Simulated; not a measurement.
Values are calculated unless marked as measured or tabulated.
Question: The californium ion Cf39+, configuration [Kr] 4d10 4f13. Level of theory: scalar-relativistic Kohn-Sham, LDA (Slater exchange, VWN5 correlation), spin-polarised, spherical densities, finite nucleus; open shells are filled with parallel spins first (spin-orbit coupling, left out, can overturn this in heavy ions); Fermi nuclear charge, rms radius 5.84 fm (estimated from 0.836 A^(1/3) + 0.57 fm) (a radial shooting solver on a logarithmic mesh with Libxc functionals). Some entries of the table are withheld. Estimate them.

orbital,occ.,eigenvalue (eV),r(max) (bohr),<r^2> (bohr^2)
1s down,1,-136786.2,0.007219,0.0002182
1s up,1,-136786.2,0.007219,0.0002182
2s up,1,-27327.65,0.04372,0.003228
2s down,1,-27327.56,0.04372,0.003228
2p up,3,-22441.95,0.03806,0.002989
2p down,3,-22441.87,0.03806,0.002989
3s up,1,-8025.848,0.1242,0.02063
3s down,1,-8024.435,0.1241,0.02063
3p up,3,-6686.838,0.1284,0.02266
3p down,3,-6685.323,0.1284,0.02265
3d up,5,-5638.296,0.1052,0.01893
3d down,5,-5637.080,0.1052,0.01892
4s up,1,-3046.774,0.2736,0.09152
4s down,1,-3044.758,0.2736,0.09154
4p up,3,-2600.717,0.2944,0.1071
4p down,3,-2598.853,0.2945,0.1072
4d up,5,-2196.017,0.2951,(1)
4d down,5,-2194.189,0.2951,(2)
4f up,7,-1790.330,0.2495,0.1021
4f down,6,-1788.242,0.2496,0.1022
5s up,0,-1546.069,0.5298,0.3131
5s down,0,-1545.135,0.5299,0.3133
5p up,0,-1371.828,0.5750,0.3663
5p down,0,-1371.016,0.5752,0.3666

Answer: 
(1) 4d up <r^2> (bohr^2): 0.1130
(2) 4d down <r^2> (bohr^2): 0.1131

Cost: the run behind this took 0.23 s of wall time on one thread (processor not recorded).
